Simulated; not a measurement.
Problem. The mean radii <r> (bohr) of the occupied orbitals of an atom or ion are listed with their occupations. Calculated with a radial shooting solver on a logarithmic mesh with Libxc functionals: scalar-relativistic Kohn-Sham, PBE, spin-unpolarised, spherical densities, point nucleus.

| orbital | occ. | <r> |
|---|---|---|
| 1s | 2 | 0.01216 |
| 2s | 2 | 0.05104 |
| 2p | 6 | 0.04873 |
| 3s | 2 | 0.1320 |
| 3p | 6 | 0.1382 |
| 3d | 10 | 0.1262 |
| 4s | 2 | 0.2837 |
| 4p | 6 | 0.3093 |
| 4d | 10 | 0.3197 |
| 4f | 14 | 0.3100 |
| 5s | 2 | 0.5771 |
| 5p | 6 | 0.6546 |
| 5d | 10 | 0.7564 |
| 6s | 2 | 1.260 |
| 6p | 6 | 1.573 |
| 5f | 10 | 1.091 |

Name the element and its charge.

Solution. Z = 99, einsteinium, charge +3: Es3+ in [Rn] 5f10. The 1s radius gives Z: for a bare nucleus <r> = (2 gamma + 1)/(2Z) with gamma = sqrt(1 - (Z/c)^2), 0.01203 bohr for Z = 99, and screening makes it slightly larger (0.01216 here). The occupations add up to 96, and the charge is Z minus that.

Timing: the calculation behind this took 0.32 s of wall time on one thread (processor not recorded).
